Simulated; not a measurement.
The aim was a calculation of C7H8O, charge -1, doublet, geometry from GFN2-xTB (a state made from the parent by changing its charge; the spin is typed, not shown lowest) (a gas-phase anion, which may not be bound at this level) with HF/3-21G run with an electronic-structure code.

The input:
Input:
```yaml
crystal:
  periodic: [false, false, false]
  atoms:
    - {symbol: C, position_ang: [-2.85244637, 0.12104586, 0.40364234]}
    - {symbol: C, position_ang: [-1.35653744, 0.04384248, 0.19780971]}
    - {symbol: C, position_ang: [-0.51317418, 0.69714256, 1.07399337]}
    - {symbol: C, position_ang: [0.92427427, 0.64301766, 0.86077453]}
    - {symbol: C, position_ang: [1.40476273, -0.06894844, -0.22366714]}
    - {symbol: O, position_ang: [2.79780312, -0.12966404, -0.44173020]}
    - {symbol: C, position_ang: [0.57900027, -0.72601675, -1.10521236]}
    - {symbol: C, position_ang: [-0.85612172, -0.66557300, -0.88207204]}
    - {symbol: H, position_ang: [-3.33705407, -0.81257766, 0.11131366]}
    - {symbol: H, position_ang: [-3.09489473, 0.32359776, 1.44835031]}
    - {symbol: H, position_ang: [-3.28751045, 0.92314510, -0.20134839]}
    - {symbol: H, position_ang: [-0.89948791, 1.25305374, 1.92222612]}
    - {symbol: H, position_ang: [1.59857798, 1.15407491, 1.54432546]}
    - {symbol: H, position_ang: [3.19369358, 0.38431560, 0.27066129]}
    - {symbol: H, position_ang: [0.98402782, -1.27492021, -1.94397149]}
    - {symbol: H, position_ang: [-1.05478204, -0.82003281, -1.08824820]}
basis:
  gaussian:
    orbitals: 3-21G.json
hamiltonian:
  xc: hf
total_charge: -1
magnetization: {spin_polarized: true, initial_magnetization: 1}
```
The basis file holds 3-21G in the JSON format of the Basis Set Exchange.

What the program printed (banner, timings and long lists left out):

```
Functional definition: HF
1152 factors; integrals over basis functions are off by at most 9.7e-4 eV
mean field evaluation 1: about -9233.7337 eV, gradient 3.5e1 eV
mean field evaluation 2: about -9234.8028 eV, gradient 3.4e1 eV
mean field evaluation 4: about -9241.2365 eV, gradient 4.0e0 eV
mean field evaluation 8: about -9241.4333 eV, gradient 9.3e-1 eV
mean field evaluation 16: about -9241.4856 eV, gradient 2.4e-3 eV
mean field evaluation 32: about -9233.7358 eV, gradient 9.6e0 eV
mean field evaluation 64: about -9240.3194 eV, gradient 1.3e0 eV
mean field -9241.48559714 eV, -339.6183315911 hartree, gradient 7.0e-5 eV, S^2 0.850678; 0 other end points of the search recorded, 0 dependent functions left out
reference -9241.48559714 eV, -339.6183315911 hartree; 30, 29 occupied and 58, 59 virtual orbitals, 1152 factors
Total energy: -9241.48559714 eV, -339.6183315911 hartree
```

What went wrong, and how is it mended?

Two atoms were placed far too close. The run ends without an error, but with the wrong result: -339.61833 Eh against -342.58119 Eh for the correct input (2.96 Eh). Mend: move them back to a bonding distance.
Input:
```diff
-    - {symbol: H, position_ang: [-1.05478204, -0.82003281, -1.08824820]}
+    - {symbol: H, position_ang: [-1.51832279, -1.18043904, -1.56932591]}
 basis:
```
